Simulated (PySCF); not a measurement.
## Finite-field polarisability of K⁺ (potassium, charge +1)

[Ar], closed-shell 1S. Calculation: PySCF 2.14, in ANO-RCC-VTZP; scalar relativity by spin-free X2C-1e. Frozen: [Ne]. Energy changes in a uniform field (μhartree):

```
axis  F (au)        HF       MP2      CCSD   CCSD(T)
   x  0.0064   -98.486   -98.598   -98.433   -98.439
   x  0.0128  -393.980  -394.434  -393.770  -393.797
```

(1) Derive α along x at CCSD(T) from the two fields.

(2) And the mean polarisability at each level?

The basis has no added diffuse functions, which lowers α.

Results:

(1) With ΔE = −αF²/2 − γF⁴/24, α = −(16 ΔE(F) − ΔE(2F))/(6F²) = 4.806 bohr³.

(2) HF 4.809, MP2 4.814, CCSD 4.806, CCSD(T) 4.806 bohr³.
